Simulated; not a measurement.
`[AlH2][CH2][GeH3]` + `N[SiH2][SiH2]Cl` → `[AlH2][SiH2][SiH2]Cl` + `N[CH2][GeH3]`  (redistribution)

Gas-phase electronic energies from the program, PBE0-D4/def2-TZVP geometries. CCSD(T)/CBS is the MP2 limit (def2-TZVPP, def2-QZVPP) plus CCSD(T) − MP2 in def2-TZVPP, frozen cores. DFT in def2-TZVPP. B3LYP here is the variant with VWN-RPA as its local correlation; programs differ in this. For Ge outer-core shells are correlated without core-valence functions, which leaves a few kJ/mol of doubt a bond. Scalar relativity is left out up to krypton. One conformer a species, not always the lowest. Close contacts that the SMILES don't draw, and that count in the energies: Cl···Al 2.53 Å in `[AlH2][SiH2][SiH2]Cl`.

(1) Is it downhill or uphill in electronic energy at CCSD(T)/CBS, and by how much? (Estimate.)

(2) What do these levels give: B3LYP-D4, r2SCAN0-D4, ωB97M-V, r2SCAN, r2SCANh, CAM-B3LYP, HF/def2-SVP, MP2/def2-SVP, CCSD/def2-SVP, SCS-MP2/def2-TZVPP, CCSD(T)/def2-TZVPP, MP2/CBS(def2)? (Estimate.)

Largest T1 diagnostic among the species: 0.012.

Answers

(1) Computed: Uphill: ΔE = +107.2 kJ/mol.

(2) The calculation gave: B3LYP-D4 106.0, r2SCAN0-D4 102.8, ωB97M-V 105.7, r2SCAN 100.1, r2SCANh 101.4, CAM-B3LYP 113.9, HF/def2-SVP 108.5, MP2/def2-SVP 93.2, CCSD/def2-SVP 82.8, SCS-MP2/def2-TZVPP 116.8, CCSD(T)/def2-TZVPP 103.5, MP2/CBS(def2) 119.5 kJ/mol.

From PBE to PBE0 (25 % exact exchange), in def2-TZVPP and without D4, ΔE moves by +7.8 kJ/mol. At CCSD(T), def2-SVP lies −27.9 kJ/mol from the extrapolated value and def2-TZVPP −3.7 kJ/mol. The D4 term adds −3.5 kJ/mol with B3LYP and −1.6 kJ/mol with PBE0; it sums over pairs of atoms, weighted by their polarisabilities, and B3LYP, whose exchange is more repulsive, gets the larger term.

Wall-clock times of runs on species here (10 atoms): CCSD(T)/def2-SVP single point (4 runs), 3.3 to 4.2 s each; B3LYP-D4/def2-TZVPP single point (4 runs), 4 to 8 s each; B97M-V/def2-TZVPP single point (4 runs), 8 to 17 s each; wB97M-V/def2-TZVPP single point (4 runs), 9.5 to 20 s each; MP2/def2-QZVPP single point (4 runs), 22 to 31 s each; CCSD(T)/def2-TZVPP single point (4 runs), 76 s to 7.2 min each. They ran on 2 to 4 threads of various Arm Neoverse and Intel Xeon processors (where recorded). Some hosts were shared with other jobs. The program was a development build.
